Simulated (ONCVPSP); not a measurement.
# mendelevium (Md), ONCV: configuration errors across variants

| Property | Result |
| --- | --- |
| Element | Md |
| Generator | ONCVPSP 4.0.1 |
| Type | optimised norm-conserving Vanderbilt (ONCV) |
| Functional | LDA (Perdew-Wang 92) |
| Relativity | non-relativistic |
| Frozen core | [Xe] 4f14 5d10 5f12 |
| Valence charge | 11 |
| Reference configuration | 6s2 6p6 6d1 7s2 |
| Partial waves | 6s+7s: rc 2.05 bohr, ncon 4, nbas 8, qcut 5.7 1/bohr, 2 projectors; 6p: rc 1.85 bohr, ncon 5, nbas 10, qcut 5.3 1/bohr, 3 projectors, debl 0.8 Ha; 6d: rc 3.65 bohr, ncon 4, nbas 9, qcut 4.5 1/bohr, 1 projector |
| Local potential | polynomial inside 1.55 bohr (lpopt 2, dvloc0 0 Ha) |
| Core correction | polynomial model core, fcfact 0.65 |

In the p channel the program set the typed energies aside and used -0.971, 0.250, 1.050 Ha.

All-electron excitation energies from the reference (eV): (1) 6s2 6p6 6d1 7s1 6.235; (2) 6s2 6p6 6d1 7s0 17.559; (3) 6s2 6p6 6d0 7s0 37.883; (4) 6s2 6p6 6d1.5 7s1.5 0.209.

2 further variants failed, have other tests or too few solved ones, and are left out.

A true bound ghost makes a file unfit for plane-wave use even where its test errors are small: the radial tests pick states by their node count and pass the ghost by.

Errors AE − PS in meV (a dash: test not solved or not reliable):

| change | (1) | (2) | (3) | (4) | bound ghosts | GHOST(+) flags above zero |
| --- | --- | --- | --- | --- | --- | --- |
| base | -0.8 | -7.1 | -35 | +0.5 | none | s, p |
| p: qcut 3.4 | -0.7 | -6.9 | -34 | +0.4 | p | s |
| p: qcut 3.9 | -0.7 | -6.9 | -34 | +0.4 | p | s |
| p: qcut 4.5 | -0.7 | -7.0 | -34 | +0.4 | p | s |
| p: qcut 4.8 | -0.8 | -7.0 | -34 | +0.4 | p | s |
| p: qcut 6.2 | -0.8 | -7.3 | -35 | +0.5 | none | s, p |
| p: qcut 6.6 | -0.8 | -7.3 | -35 | +0.5 | none | s |

(1) Give the same row for: p: qcut 5.7.

Answers

(1) -0.8, -7.2, -35, +0.5; bound ghosts: none; GHOST(+) flags above zero: s, p.

Cost: 8 timed runs behind this took 7.7 to 9.2 s of wall time each (median 8.8 s), on one thread (processor not recorded).
